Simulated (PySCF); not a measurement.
Species: C7H13 (doublet state).
Geometry (GFN2-xTB, Å), atoms numbered from 1 in this order:
```
atom  x, y, z in Å
C1     2.6570   -0.7513   -0.6714
C2     1.5324    0.2630   -0.8402
C3     1.1133    0.8372    0.5085
C4    -0.0640    0.8183    1.0435
C5    -1.4553    0.3962    0.8871
C6    -2.0660    0.9351   -0.4159
C7    -1.5636   -1.1329    0.9577
H8     2.3300   -1.5776   -0.0436
H9     3.5249   -0.2895   -0.2055
H10    2.9566   -1.1500   -1.6391
H11    1.8708    1.0893   -1.4718
H12    0.6778   -0.2095   -1.3240
H13    1.9425    1.2981    1.0380
H14   -2.0414    0.8121    1.7209
H15   -3.1237    0.6828   -0.4626
H16   -1.9609    2.0161   -0.4669
H17   -1.5661    0.5007   -1.2781
H18   -1.1551   -1.4992    1.8964
H19   -1.0090   -1.5885    0.1410
H20   -2.6052   -1.4397    0.8871
```

The hyperfine couplings belong to this conformer and change with its torsions.

The species is `CC/C=[C]\C(C)C` [radical].

Method used: PySCF 2.14.0, UKS B3LYP, pcH-1 on C H, non-relativistic, mean-field spin-orbit, GIAO. Geometry: GFN2-xTB, one conformer, isolated molecule. Couplings are sensitive to structure, and on GFN2-xTB geometries they can be far from those on DFT ones. No stability test was run, so a lower SCF solution isn't excluded.

(1) Where do the isotropic ENDOR lines of H13, H14, H11/H12, H8/H9/H10 and H15 (×6) fall at 343.9 mT, to first order?

(2) Which pairs are centred on the nuclear Larmor frequency, and which on half the coupling?

Results:

(1) ν± = |νn ± a/2|, one line for each electron-spin manifold; νn = |g_N| × 7.62259 MHz/T × B.

```tsv
nuclei	isotope	g_N	νn (MHz)	a_iso (MHz)	lower line (MHz)	upper line (MHz)
H13	1H	5.5857	14.64	120.44	45.58	74.86
H14	1H	5.5857	14.64	93.55	32.13	61.42
H11/H12	1H	5.5857	14.64	-6.51	11.39	17.90
H8/H9/H10	1H	5.5857	14.64	2.42	13.43	15.85
H15 (×6)	1H	5.5857	14.64	0.75	14.27	15.02
```

(2) Centred on νn, since |a| < 2νn: H11/H12, H8/H9/H10 and H15 (×6). Centred on |a|/2 and split by 2νn: H13 and H14.

Nuclei that the bonding pattern makes equivalent are averaged, as if the motion that swaps them (rotation, inversion, ring flip) were fast. The six 1H nuclei of mean +0.7 MHz run from -2.5 to 7.8 MHz in the frozen geometry. The three 1H nuclei of mean +2.4 MHz run from 0.0 to 5.4 MHz in the frozen geometry.

The Mulliken spin populations are largest on C4 (+1.00), C3 (-0.16) and C2 (+0.08). No atom but C4 exceeds +0.15.

Time and hardware: the PySCF run behind this (20 atoms in its input) took 83 s (wall time) on one thread of Arm Neoverse V1, with a peak memory of 0.97 GiB. The host was shared with other jobs, which can slow a run.
